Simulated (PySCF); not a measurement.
How the method moves the HOMO and LUMO of `C=C(F)C#C[SiH](F)F`

Compound: C4H3F3Si.
Geometry (PBE0-D3(BJ)/def2-SVP, Å), atoms numbered from 1 in this order:
```
atom  x, y, z in Å
C1    -1.7893    0.8804    1.9559
C2    -1.3738   -0.2255    1.3336
F3    -1.9321   -1.4096    1.5877
C4    -0.3274   -0.2688    0.3654
C5     0.5733   -0.2942   -0.4574
Si6    1.8926   -0.3818   -1.6997
F7     3.3014   -0.0225   -1.0096
F8     1.6279    0.7409   -2.8218
H9    -1.3211    1.8391    1.7355
H10   -2.5982    0.8277    2.6865
H11    1.9867   -1.7047   -2.3415
```

Basis pcSseg-1 throughout (PySCF), one geometry. Isolated species at its PBE0-D3(BJ)/def2-SVP geometry, gas phase.

Q: How do the orbital energies, the gap and the dipole change with the method?

A: 
```json
{"method": "B97-D", "kind": "GGA", "HOMO (eV)": "-6.66", "LUMO (eV)": "-2.71", "gap (eV)": "3.94", "μ (D)": "1.59", "SCF cycles": "17"}
{"method": "OPBE", "kind": "GGA", "HOMO (eV)": "-6.68", "LUMO (eV)": "-2.72", "gap (eV)": "3.96", "μ (D)": "1.63", "SCF cycles": "17"}
{"method": "KT3", "kind": "GGA", "HOMO (eV)": "-6.71", "LUMO (eV)": "-2.77", "gap (eV)": "3.94", "μ (D)": "1.61", "SCF cycles": "18"}
{"method": "B97-2", "kind": "global hybrid", "HOMO (eV)": "-7.61", "LUMO (eV)": "-2.03", "gap (eV)": "5.58", "μ (D)": "1.65", "SCF cycles": "14"}
{"method": "mPW1PW91", "kind": "global hybrid", "HOMO (eV)": "-7.89", "LUMO (eV)": "-2.02", "gap (eV)": "5.87", "μ (D)": "1.66", "SCF cycles": "14"}
{"method": "BHandHLYP", "kind": "global hybrid", "HOMO (eV)": "-8.81", "LUMO (eV)": "-0.98", "gap (eV)": "7.83", "μ (D)": "1.68", "SCF cycles": "13"}
{"method": "CAM-B3LYP", "kind": "range-separated hybrid", "HOMO (eV)": "-9.09", "LUMO (eV)": "-0.87", "gap (eV)": "8.22", "μ (D)": "1.57", "SCF cycles": "13"}
{"method": "LC-wPBE", "kind": "range-separated hybrid", "HOMO (eV)": "-10.43", "LUMO (eV)": "0.20", "gap (eV)": "10.63", "μ (D)": "1.52", "SCF cycles": "13"}
```

The HOMO spans 3.77 eV, from B97-D down to LC-wPBE, and the gap runs from 3.94 eV (KT3) to 10.63 eV (LC-wPBE). Over the methods B97-D (0 %), OPBE (0 %), KT3 (0 %), B97-2 (21 %), mPW1PW91 (25 %), BHandHLYP (50 %), a straight line through the gap against the share of exact exchange rises by 0.77 eV for each 10 % (correlation coefficient 1.000). The dipole ranges from 1.52 D (LC-wPBE) to 1.68 D (BHandHLYP). This basis has no diffuse functions.

Timing: 8 timed runs behind this (inputs of 11 atoms) took 21 to 38 s of wall time each (median 32 s), on one thread of Arm Neoverse N1. Of these: BHandHLYP/pcSseg-1 NMR shielding, 21 s; B97-2/pcSseg-1 NMR shielding, 22 s; B97-D/pcSseg-1 NMR shielding, 31 s; CAM-B3LYP/pcSseg-1 NMR shielding, 32 s; KT3/pcSseg-1 NMR shielding, 35 s; LC-wPBE/pcSseg-1 NMR shielding, 38 s. This isn't a like-for-like benchmark. The hosts were shared with other jobs.
